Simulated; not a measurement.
Values are calculated unless marked as measured or tabulated.
The radium ion Ra12+, configuration [Xe] 4f14 5d8 (the NIST ground configuration).

Level of theory: Dirac Kohn-Sham, AM05, spin-unpolarised, spherical densities, point nucleus; open shells fill j = l - 1/2 first (a radial shooting solver on a logarithmic mesh with Libxc functionals).

Energy parts (eV):
part                       energy
total                  -680221.71
kinetic                 815945.20
electron-nucleus      -1726855.70
Hartree                 242189.82
exchange-correlation    -11501.02

Orbitals (lengths in bohr, moments of r in powers of bohr):
orbital,occ.,eigenvalue (eV),<r^2>,<r>,<r^4>,small-component weight
1s1/2,2,-104142.5,0.0002961,0.01456,2.473e-07,1.15e-01
2s1/2,2,-19275.97,0.004396,0.06044,0.00003432,2.69e-02
2p1/2,2,-18566.33,0.003057,0.04922,0.00001989,2.70e-02
2p3/2,4,-15493.02,0.004228,0.05891,0.00003511,2.32e-02
3s1/2,2,-4921.771,0.02844,0.1572,0.001227,9.15e-03
3p1/2,2,-4600.247,0.02566,0.1481,0.001049,9.10e-03
3p3/2,4,-3900.541,0.03186,0.1656,0.001589,7.99e-03
3d3/2,4,-3383.756,0.02405,0.1431,0.001019,7.89e-03
3d5/2,6,-3238.587,0.02571,0.1484,0.001150,7.60e-03
4s1/2,2,-1347.204,0.1334,0.3435,0.02556,3.26e-03
4p1/2,2,-1204.598,0.1338,0.3428,0.02635,3.16e-03
4p3/2,4,-1025.906,0.1627,0.3784,0.03872,2.73e-03
4d3/2,4,-796.4952,0.1642,0.3773,0.04185,2.53e-03
4d5/2,6,-763.2525,0.1736,0.3883,0.04667,2.42e-03
4f5/2,6,-462.5800,0.1730,0.3833,0.05450,2.08e-03
4f7/2,8,-454.2778,0.1779,0.3888,0.05749,2.04e-03
5s1/2,2,-422.4254,0.5834,0.7228,0.4753,1.02e-03
5p1/2,2,-368.4954,0.6373,0.7541,0.5753,9.34e-04
5p3/2,4,-327.1425,0.7652,0.8269,0.8252,8.03e-04
5d3/2,4,-246.7695,0.9519,0.9190,1.316,6.47e-04
5d5/2,4,-240.3072,0.9990,0.9418,1.446,6.21e-04

The highest occupied level is 5d5/2 at -240.31 eV. The density falls to 0.001 e/bohr^3 at r = 2.17 bohr.

Cost: the calculation behind this needed 0.19 s of wall time on one thread of Arm Neoverse V1. The host was shared with other jobs, which can slow a run.
